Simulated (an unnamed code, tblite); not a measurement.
Cost and result up the ladder for HfCp2MeH (C₁₁H₁₄Hf) (26 atoms). Charge 0, multiplicity 1. Geometry: PBE-D4/def2-SVP.

```xyz
26

Hf    0.3133   -0.2174    0.0674
C     0.2585   -0.5858   -2.4371
C     1.4817    0.0944   -2.1723
C     1.1632    1.4058   -1.7030
C    -0.2532    1.5365   -1.6844
C    -0.8170    0.2998   -2.1195
H     0.1571   -1.6086   -2.8164
H     2.4910   -0.3124   -2.3012
H     1.8885    2.1705   -1.3981
H    -0.8144    2.4292   -1.3823
H    -1.8868    0.0762   -2.2211
C    -0.0473   -0.3673    2.6010
C    -1.3343   -0.2628    2.0037
C    -1.4242    1.0138    1.3723
C    -0.1902    1.7034    1.6008
C     0.6592    0.8484    2.3612
H     0.3475   -1.2430    3.1308
H    -2.1118   -1.0360    2.0106
H    -2.3000    1.4096    0.8428
H     0.0564    2.7176    1.2632
H     1.6753    1.0792    2.6995
C    -0.2911   -2.3920   -0.0216
H    -0.2590   -2.8823    0.9754
H     0.4182   -2.9378   -0.6853
H    -1.3096   -2.5676   -0.4379
H     2.1290   -0.3712    0.4515
```

The unnamed code on 2 threads of AMD EPYC 7R13 on a shared host and a share (18 GiB) of an NVIDIA H100 80GB HBM3; xTB runs through tblite. Times are rough, summed over both states, and most runs start from the orbitals of an earlier one. PBE0-D4/def2-TZVP serves as the yardstick here, not as an exact answer. The other state is a triplet.

In the def2 sets Hf takes a core potential; there is no spin–orbit coupling. The xTB rows come from tblite. Single mean-field runs in def2-TZVP are fitted with def2-universal-jkfit. HOMO above LUMO, or a gap near zero within one spin, warns that the state may not be the lowest or that an electron is smeared out.

xTB has no spin-polarisation term.

```tsv
level	functions	wall time	vertical triplet (eV)	difference from PBE0-D4/def2-TZVP (eV)	remarks
GFN2-xTB	67	–	2.26	-1.62	–
GFN1-xTB	81	–	2.54	-1.35	–
PBE-D4/def2-TZVP (with forces)	465	7.6 s	3.58	-0.30	gap within one spin near zero (triplet)
PBE0-D4/def2-TZVP (with forces)	465	9.5 s	3.89	0.00	–
r2SCAN-D4/def2-TZVP	465	12 s	3.78	-0.11	gap within one spin near zero (triplet)
```
